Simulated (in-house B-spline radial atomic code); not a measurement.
Settings and results of a run for the nobelium ion No⁺ (with a hole in an inner shell). Computed with an all-electron radial atomic-structure program (B-spline basis): Dirac-Kohn-Sham relativistic LDA, spherical fractional occupations, Fermi nucleus of rms radius 5.89892 fm.

In the input, a minus or plus after the letter marks the j = l - 1/2 or j = l + 1/2 subshell.

Command:
```bash
python run_scf.py task.json out
```
Settings (nuclear radius in fm, mass in u):
```
Z                102
configuration    1s2 2s2 2p6 3s2 3p6 3d10 4s2 4p6 4d10 4f14 5s2 5p6 5d10 5f14 6s2 6p-1 6p+4 7s2
hamiltonian      dirac
method           lda_x_rel,vwn
spin_polarised   False
nucleus          fermi
rms_radius       5.89892
atomic_mass      259.101
speed_of_light   137.035999084
```

Output (hartree, bohr):
```
 radial grid: 80 intervals, B-splines of order 8, outer radius 60 bohr

 iter        energy (Eh)    residual
    1      -36633.894486    3.42e+00
    2      -36635.518071    4.02e-01
    3      -36638.691570    1.90e-01
    4      -36639.639797    7.22e-02
    5      -36639.122848    1.45e-01
    6      -36639.834393    2.38e-02
    7      -36639.854821    4.17e-03
    8      -36639.855477    6.47e-04
    9      -36639.855493    5.17e-06
   10      -36639.855493    5.26e-07

 total energy                    -36639.85549
 kinetic                           47580.0326
 electron-nucleus                 -97201.9220
 Hartree                           13445.4353
 exchange-correlation               -463.4015

 first-order corrections (not in the total)
   Gaunt                            61.0848
   retardation                      -6.3568
   frequency dependence             -1.6164
   self-energy                      53.4357
   Uehling                         -15.8219
   Wichmann-Kroll                    0.9366
   recoil                            0.0415

 orbital      occ     eigenvalue          <r>       <r^2>       <1/r>       <r^4>     <1/r^3>       r_max    small
 1s1/2      2.000     -5447.0705    0.0116901   0.0001951     148.445 1.13149e-07           -    0.006685  1.61e-01
 2s1/2      2.000     -1060.6867    0.0481074    0.002819     38.5243 1.44689e-05           -     0.04138  3.89e-02
 2p1/2      2.000     -1028.3737    0.0382859  0.00188826     38.5909 7.95235e-06           -     0.02851  3.92e-02
 2p3/2      4.000      -794.2362    0.0499033  0.00303896     25.6216 1.82043e-05     51147.6     0.03879  3.16e-02
 3s1/2      2.000      -276.6691     0.125909   0.0183219     13.8325 0.000512904           -      0.1175  1.36e-02
 3p1/2      2.000      -261.5017      0.11738   0.0162322     13.7678 0.000424277           -      0.1079  1.36e-02
 3p3/2      4.000      -206.0275     0.138123   0.0222157     10.3083 0.000772892     13294.7       0.128  1.13e-02
 3d3/2      4.000      -182.2831     0.118261   0.0164195     10.2217 0.000474306     2399.17     0.09747  1.12e-02
 3d5/2      6.000      -171.7146     0.124191   0.0179799     9.60429 0.000558631     1728.43      0.1027  1.07e-02
 4s1/2      2.000       -74.7137     0.271113   0.0831861     5.93899  0.00990067           -      0.2602  5.13e-03
 4p1/2      2.000       -67.5734     0.267559   0.0817094     5.83763  0.00977476           -      0.2549  5.04e-03
 4p3/2      4.000       -52.3583     0.306894    0.107011     4.64833   0.0165932     3713.75      0.2929  4.16e-03
 4d3/2      4.000       -41.1142     0.299684    0.103451     4.48309   0.0163446     643.632      0.2789  3.95e-03
 4d5/2      6.000       -38.4270     0.310828    0.111049     4.26406   0.0187557     449.159      0.2893  3.75e-03
 4f5/2      6.000       -23.5255     0.292285   0.0991455     4.03552    0.016938     118.008        0.24  3.41e-03
 4f7/2      8.000       -22.7666      0.29758    0.102615     3.95329   0.0180748     108.777      0.2444  3.33e-03
 5s1/2      2.000       -17.5927     0.547673    0.335773     2.71366    0.157462           -      0.5263  1.82e-03
 5p1/2      2.000       -14.5889     0.562404    0.355696     2.60371    0.179677           -      0.5355  1.72e-03
 5p3/2      4.000       -10.5553     0.645082    0.467564     2.14097    0.311365     976.345      0.6105  1.37e-03
 5d3/2      4.000        -6.1654      0.70135     0.55912     1.92353    0.469211     145.955      0.6429  1.15e-03
 5d5/2      6.000        -5.5702     0.729535    0.604982     1.83268    0.551099     99.5109      0.6663  1.07e-03
 5f5/2      6.000        -0.7172       1.0131     1.25376     1.32021     3.37436     14.4754      0.7774  5.96e-04
 5f7/2      8.000        -0.6291      1.05012     1.35604     1.27643     4.07625     12.8307      0.7946  5.63e-04
 6s1/2      2.000        -2.7627      1.20619     1.62692     1.12292     3.82181           -       1.101  4.39e-04
 6p1/2      1.000        -1.8543      1.33633     2.01092     1.00035     6.06199           -       1.187  3.54e-04
 6p3/2      4.000        -1.2295      1.61385     2.94062    0.800091     13.2163     138.752       1.407  2.40e-04
 7s1/2      2.000        -0.4249       3.2103     11.5506     0.39144     198.366           -       2.814  5.83e-05
```

Time taken, with all properties: 1.4 s on 1 thread of Arm Neoverse V2, on a shared host.

For the Dirac Hamiltonian the kinetic term is c α·p + (β - 1)c².
